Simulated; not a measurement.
## Reading a saddle point

A first-order saddle point of CH4BCl3, closed shell, PBE0-D4/def2-TZVP, with one imaginary mode of 973i cm⁻¹:

```
9
angstrom
B -0.3781 -0.7072 0.1981
Cl -2.1805 0.2569 -0.3255
Cl -0.1353 -2.0375 -0.9508
Cl -0.4512 -1.0600 1.9356
H -0.6765 0.6461 -0.2924
C 0.7075 0.5886 -0.1221
H 0.6799 1.4547 0.5421
H 1.5665 -0.0168 0.1785
H 0.8676 0.8751 -1.1634
```

Program: an electronic-structure code. Basis: def2-TZVPP and def2-QZVPP. Cores are frozen in the correlated methods. Extrapolation: Hartree–Fock as exp(−7.88 √X), correlation as X^−2.97.

Q: Which contacts change along the imaginary mode, and what lies on either side? (Judge from chemistry; the calculation decides.)

A: By the calculation: The step is BCl₃ ([Cl][B]([Cl])[Cl]) + CH₄ → CH₃BCl₂ ([CH3][B]([Cl])[Cl]) + HCl, with the molecules in contact on both sides. Shortening one way: B1–C6, Cl2–H5; lengthening the same way: B1–Cl2, H5–C6.
```
  pair  one side (Å)  saddle (Å)  other side (Å)
 B1–C6          3.69        1.72            1.55
Cl2–H5          3.27        1.55            1.28
B1–Cl2          1.74        2.11            3.58
 H5–C6          1.09        1.40            3.75
```

Q: Which side is lower, and how far does the saddle lie above each? (Judge from chemistry; the value comes from the calculation.)

A: The calculation gives: The side with B1–Cl2, H5–C6 short is lower by 0.638 eV; the saddle lies 2.148 eV above it and 1.510 eV above the other (CCSD(T) at an estimated basis limit (MP2 extrapolated from triple and quadruple zeta, plus CCSD(T) − MP2 in triple zeta); electronic energies).

The T1 diagnostic stays at or below 0.011. The start structure is not quite a true minimum (one mode of 43i cm⁻¹). The end structure is not quite a true minimum (one mode of 39i cm⁻¹).

Labels in which every atom is bracketed show which atoms are joined, not bond orders.

For scale, one of the runs: CCSD(T)/def2-TZVPP, 244 basis functions, launched by `dft run in.yaml --threads 4 --pin off --events-out ev --progress --plain --max-ram 9574MiB`. The run took 2.4 min on 4 CPU threads of an Arm Neoverse V1 (shared host), with 4.6 GiB of host memory at its peak.
